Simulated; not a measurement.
Reactions of C2H8B2, SMILES `BB(C)C`.

Gas-phase electronic energies from the program, PBE0-D4/def2-TZVP geometries. CCSD(T)/CBS adds triple-zeta CCSD(T) − MP2 to the extrapolated MP2 energy (def2 sets, frozen cores). This one scheme is used for every species. Triplets are unrestricted, without spin–orbit coupling. def2 core potentials past Kr. For Mo outer-core shells are correlated without core-valence functions, which leaves a few kJ/mol of doubt a bond. Scalar relativity is left out up to krypton. Each species was taken in one conformer, which may not be the lowest.

**Question.** Order these by ΔE at CCSD(T)/CBS, lowest first. (Estimate.)
A. `BB(C)C` + H–F → `CB(C)F` + BH₃
B. `BB(C)C` → `BBCC`
C. `BB(C)C` → `BBC` + `[CH2]` (triplet)
D. `BB(C)C` + `O[CH2][ZnH]` → `CO[CH2][ZnH]` + `BBC`
E. `BB(C)C` + H₂O → `BB(C)O` + CH₄
F. `BB(C)C` + `O[SiH3]` → `CB(C)O[SiH3]` + BH₃
G. `BB(C)C` + `[O]=[Mo](=[O])([OH])[F]` → `C[O][Mo](=[O])(=[O])[F]` + `BBC`
H. `BB(C)C` + CH₃OH → `BB(C)OC` + CH₄

**Answer.** A (-38.2 kcal/mol), F (-35.6 kcal/mol), H (-32.2 kcal/mol), E (-29.8 kcal/mol), B (+12.8 kcal/mol), D (+17.8 kcal/mol), G (+21.0 kcal/mol), C (+115.0 kcal/mol).

Largest T1 diagnostic: 0.025, for `[O]=[Mo](=[O])([OH])[F]`.

Wall-clock times of runs on species here (2 to 14 atoms): PBE0-D4/def2-TZVP relaxation (18 runs), 0.76 s to 5 min each; PBE0-D4/def2-TZVP vibrational analysis (17 runs), 0.8 s to 5.7 min each. They ran on 2 to 4 threads of various AMD EPYC, Arm Neoverse and Intel Xeon processors (where recorded). Some hosts were shared, so the times are rough. The program was a development build.
